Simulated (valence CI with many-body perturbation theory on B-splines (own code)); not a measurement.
## Md88+: calculated level list

Calculated by configuration interaction combined with many-body perturbation theory (CI+MBPT): three valence electrons over a frozen Dirac-Fock core [Ne], radial functions for each j: 11 s, 11 p, 10 d, 8 f, 5 g, 2 h, with the one-electron correlation potential Σ1 (screened to all orders), the two-electron term Σ2, the three-electron term Σ3, Breit, model QED; selected single and double excitations, second order for the rest, scaled by the run's own slope (own B-spline code, finite nucleus).

The last digits are not significant, and no measured levels were compared; by estimate large intervals hold to a few tenths of a per cent, small ones and those within an open d or f shell to about a per cent.

Levels 1 to 45 of 156, with energies above the lowest level, (3s^2 3p1/2) J=1/2. "Leading %" is the weight of the configuration and term that name the level; weights of strongly mixed levels are sums over their largest components and can fall short. In the jj column 3d3/2^4 stands for four electrons in 3d with j = 3/2. Lifetimes count E1, E2, E3, M1 and M2 decay at the calculated energies, and are blank where another channel may lead or the interval is too uncertain; long ones can be off by a factor of two.

```csv
No.,Configuration,Term,J,E (eV),Leading %,Lifetime,Second component,g,Leading jj
1,3s2 3p,2P°,1/2,0.0,100,,,0.625,3s^2 3p1/2 (100 %)
2,3s 3p2,4P,1/2,285.9,47,10.6 ps,33 % 3s 3p2 2S,2.002,3s 3p1/2^2 (100 %)
3,3s2 3p,2P°,3/2,1711.1,99,22.4 ps,,1.306,3s^2 3p3/2 (99 %)
4,3s 3p2,4P,3/2,1947.5,85,2.74 ps,11 % 3s 3p2 2D,1.577,3s 3p1/2 3p3/2 (98 %)
5,3s 3p2,2D,5/2,1975.9,65,25.8 ps,35 % 3s 3p2 4P,1.307,3s 3p1/2 3p3/2 (99 %)
6,3s 3p2,2D,3/2,1997.5,34,147 fs,34 % 3s2 3d 2D,0.960,3s 3p1/2 3p3/2 (66 %)
7,3s 3p2,2P,1/2,2021.2,68,17.0 fs,32 % 3s 3p2 4P,1.295,3s 3p1/2 3p3/2 (100 %)
8,3s2 3d,2D,3/2,2070.1,64,11.8 fs,22 % 3s 3p2 2D,0.843,3s^2 3d3/2 (64 %)
9,3s 3p 3d,4F°,3/2,2257.3,65,7.59 ps,17 % 3s 3p 3d 2D°,0.597,3s 3p1/2 3d3/2 (92 %)
10,3s 3p 3d,2F°,5/2,2288.1,37,15.0 ps,37 % 3s 3p 3d 4F°,0.989,3s 3p1/2 3d3/2 (100 %)
11,3p3,2P°,3/2,2289.7,31,238 fs,18 % 3p3 2D°,1.154,3p1/2^2 3p3/2 (63 %)
12,3s 3p 3d,4D°,1/2,2331.8,52,22.6 fs,42 % 3s 3p 3d 2P°,0.413,3s 3p1/2 3d3/2 (100 %)
13,3s 3p 3d,4D°,3/2,2353.3,22,12.1 fs,20 % 3s 3p 3d 2P°,1.252,3s 3p1/2 3d3/2 (71 %)
14,3s2 3d,2D,5/2,2389.0,99,634 fs,,1.176,3s^2 3d5/2 (99 %)
15,3p2 3d,2D,3/2,2601.0,43,3.08 ps,32 % 3p2 3d 4F,0.769,3p1/2^2 3d3/2 (99 %)
16,3s 3p 3d,4P°,5/2,2631.0,38,657 fs,32 % 3s 3p 3d 4D°,1.338,3s 3p1/2 3d5/2 (100 %)
17,3s 3p 3d,2F°,7/2,2655.0,41,753 fs,36 % 3s 3p 3d 4F°,1.213,3s 3p1/2 3d5/2 (100 %)
18,3s 3p 3d,2F°,5/2,2670.4,49,693 fs,24 % 3s 3p 3d 2D°,1.021,3s 3p1/2 3d5/2 (100 %)
19,3s 3p 3d,2P°,3/2,2674.4,39,336 fs,30 % 3s 3p 3d 2D°,1.113,3s 3p1/2 3d5/2 (98 %)
20,3p2 3d,2D,5/2,2969.7,37,648 fs,18 % 3p2 3d 4D,1.176,3p1/2^2 3d5/2 (99 %)
21,3s 3p2,4P,5/2,3674.8,65,70.7 fs,35 % 3s 3p2 2D,1.431,3s 3p3/2^2 (100 %)
22,3s 3p2,2S,1/2,3731.8,67,23.3 fs,21 % 3s 3p2 4P,1.943,3s 3p3/2^2 (99 %)
23,3s 3p2,2P,3/2,3742.4,57,11.5 fs,32 % 3s 3p2 2D,1.176,3s 3p3/2^2 (100 %)
24,3p3,2D°,5/2,3969.0,43,61.3 fs,22 % 3s 3p 3d 4D°,1.191,3s 3p3/2 3d3/2 (56 %)
25,3p3,4S°,3/2,3985.4,36,24.7 fs,29 % 3p3 2D°,1.407,3p1/2 3p3/2^2 (65 %)
26,3s 3p 3d,4P°,1/2,4000.7,77,28.6 fs,10 % 3s 3p 3d 4D°,2.105,3s 3p3/2 3d3/2 (92 %)
27,3s 3p 3d,4D°,3/2,4003.9,34,14.4 fs,19 % 3s 3p 3d 4P°,1.231,3s 3p3/2 3d3/2 (74 %)
28,3s 3p 3d,2F°,7/2,4011.3,47,31.1 fs,42 % 3s 3p 3d 4F°,1.184,3s 3p3/2 3d3/2 (99 %)
29,3p3,2P°,1/2,4013.8,63,21.7 fs,18 % 3s 3p 3d 2P°,0.645,3p1/2 3p3/2^2 (63 %)
30,3p3,2D°,5/2,4019.0,35,14.7 fs,23 % 3s 3p 3d 4F°,1.115,3s 3p3/2 3d3/2 (64 %)
31,3s 3p 3d,2D°,3/2,4059.4,54,10.2 fs,16 % 3s 3p 3d 4P°,1.009,3s 3p3/2 3d3/2 (90 %)
32,3s 3p 3d,2F°,5/2,4075.3,49,8.44 fs,20 % 3p3 2D°,0.998,3s 3p3/2 3d3/2 (79 %)
33,3s 3p 3d,2P°,1/2,4088.8,50,7.91 fs,27 % 3p3 2P°,0.614,3s 3p3/2 3d3/2 (72 %)
34,3p2 3d,2F,5/2,4266.8,44,50.1 fs,32 % 3p2 3d 4F,0.943,3p1/2 3p3/2 3d3/2 (86 %)
35,3p2 3d,4F,3/2,4281.2,40,27.9 fs,25 % 3p2 3d 4D,0.861,3p1/2 3p3/2 3d3/2 (96 %)
36,3p2 3d,4D,1/2,4286.5,80,22.7 fs,16 % 3p2 3d 2P,0.165,3p1/2 3p3/2 3d3/2 (99 %)
37,3p2 3d,2G,7/2,4294.1,57,25.3 fs,25 % 3p2 3d 2F,0.988,3p1/2 3p3/2 3d3/2 (99 %)
38,3s 3p 3d,4F°,9/2,4311.7,100,42.1 ps,,1.306,3s 3p3/2 3d5/2 (100 %)
39,3s 3d2,4F,3/2,4320.4,36,16.1 fs,15 % 3s 3d2 2D,0.824,3s 3d3/2^2 (55 %)
40,3p2 3d,4F,5/2,4325.6,25,18.0 fs,24 % 3p2 3d 2D,1.079,3p1/2 3p3/2 3d3/2 (73 %)
41,3p2 3d,2P,1/2,4332.0,26,23.6 fs,25 % 3p2 3d 4P,1.713,3p1/2 3p3/2 3d3/2 (73 %)
42,3s 3p 3d,2D°,5/2,4344.4,44,109 fs,39 % 3s 3p 3d 4P°,1.331,3s 3p3/2 3d5/2 (99 %)
43,3s 3p 3d,4D°,7/2,4355.1,49,311 fs,40 % 3s 3p 3d 2F°,1.265,3s 3p3/2 3d5/2 (99 %)
44,3s 3d2,4F,3/2,4356.4,34,10.4 fs,25 % 3p2 3d 2D,0.849,3p1/2 3p3/2 3d3/2 (57 %)
45,3s 3p 3d,2D°,3/2,4363.1,45,141 fs,34 % 3s 3p 3d 2P°,1.120,3s 3p3/2 3d5/2 (99 %)
```

The ionisation energy to 3s2 1S_0 of the next ion comes out as 14785 eV (NIST: 14800 ± 300 eV (theoretical)). All 156 levels together are meant to be complete up to 7656.6 eV.

A run of the calculation behind this needed 65 s of wall time on one thread of Arm Neoverse V1. The host was shared with other jobs.
